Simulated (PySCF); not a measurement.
Problem. Give a PBE0-D3(BJ)/def2-SVP geometry of InChI=1S/C4H6OSi/c5-4-2-1-3-6-4/h1-2H,3,6H2.

Solution. 
```xyz
12
C4H6OSi angstrom
O      2.2156    1.5210   -0.4615
C      1.2080    0.8831   -0.2574
C     -0.1387    1.4678   -0.0512
C     -1.1459    0.6038    0.1794
C     -0.8969   -0.8819    0.2195
Si     0.9620   -1.0432   -0.1315
H     -0.2693    2.5535   -0.0861
H     -2.1666    0.9688    0.3447
H     -1.5276   -1.3986   -0.5236
H     -1.1926   -1.2936    1.1997
H      1.2644   -1.7357   -1.4178
H      1.7384   -1.6667    0.9783
```

Any rigid rotation of these coordinates is as good. Atoms count from 1 in this order. The C–Si distances run from 1.899 Å (C5–Si6, drawn single) to 1.946 Å (C2–Si6, drawn single), a spread of 0.047 Å. The 6 heavy atoms lie in one plane (0.008 Å rms). The C–C distances run from 1.347 Å (C3=C4, drawn double) to 1.507 Å (C4–C5, drawn single), a spread of 0.160 Å. The 5-membered ring C2–C3–C4–C5–Si6 has internal angles of 93.0° to 120.9° (sum 540°, against 540° for a flat polygon); it is planar, 0.01 Å rms from its mean plane, widest ring torsion 1°.

Bonds between heavy atoms (Å): O1=C2 1.210, C2–C3 1.483, C3=C4 1.347, C4–C5 1.507, C5–Si6 1.899, C2–Si6 1.946.

The calculation used PySCF 2.14.0, PBE0-D3(BJ)/def2-SVP geometry optimisation, gas phase.

No PBE0-D3(BJ)/def2-SVP frequencies stand behind this structure, so it isn't proved a minimum.

Hardware: an Arm Neoverse V2 with one thread (shared host). Cost: 57 s wall, 0.52 GiB resident at most. These figures are those of the optimisation.
